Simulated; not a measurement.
Results of a calculation; reference values are marked as such.
The thorium ion Th70+, configuration [Ar] 3d2. Code: a radial shooting solver on a logarithmic mesh with Libxc functionals. Model: scalar-relativistic Kohn-Sham, PBEsol, spin-polarised, spherical densities, point nucleus; open shells are filled with parallel spins first (spin-orbit coupling, left out, can overturn this in heavy ions).

Local quantities along the radius. ELF = 1/(1 + alpha^2) is the electron localisation function; alpha = (tau - tau_W)/tau_unif compares the Pauli kinetic energy density with that of the uniform gas (summed over spins); s = |grad rho|/(2 (3 pi^2)^(1/3) rho^(4/3)) is the reduced gradient. tau is taken from the large components.

r (bohr)     ELF    alpha       s
0.0008839  1.000  0.01977   1.003
0.001115   1.000  0.02175  0.8926
0.001417   0.999  0.02454  0.8035
0.001787   0.999  0.02831  0.7383
0.002254   0.999  0.03369  0.6911
0.002842   0.998  0.04166  0.6602
0.003585   0.997  0.05396  0.6444
0.004521   0.995  0.07387  0.6434
0.005701   0.988   0.1080  0.6569
0.007247   0.971   0.1732  0.6851
0.00914    0.920   0.2955  0.7208
0.01153    0.779   0.5325  0.7468
0.01454    0.533   0.9354  0.7193
0.01833    0.356    1.344  0.5857
0.02312    0.371    1.303  0.3947
0.02916    0.558   0.8900  0.3004
0.03706    0.752   0.5737  0.3466
0.04674    0.804   0.4931  0.4792
0.05895    0.665   0.7105  0.6514
0.07434    0.294    1.551  0.6822
0.09375    0.247    1.744  0.3468
0.1182     0.625   0.7749  0.2752
0.1491     0.831   0.4502  0.5274
0.1895     0.808   0.4869   1.028
0.239      0.557   0.8919   2.091
0.3015     0.117    2.748   5.037
0.3802     0.004    15.44   15.63
0.4794     0.000    179.7   67.75

On this mesh the ELF has minima near r = 0.021, 0.084 bohr, which separate the shells, and maxima near 0.047 (0.80), 0.17 (0.84).

Self-consistent cycle (total energy in hartree, residual of the potential): 1: -20812.46232, 2e+02; 2: -20835.14688, 1e+02; 3: -20849.42362, 6e-01; 4: -20849.56856, 3e-01; 5: -20849.54372, 4e-03; 6: -20849.54395, 7e-05; 7: -20849.54395, 4e-05; 8: -20849.54395, 2e-05; 9: -20849.54395, 1e-05; 10: -20849.54395, 5e-06; 11: -20849.54395, 2e-06; 12: -20849.54395, 2e-09.

The run behind this took 0.15 s of wall time on one thread of Arm Neoverse V2. The host was shared, so the time is rough.
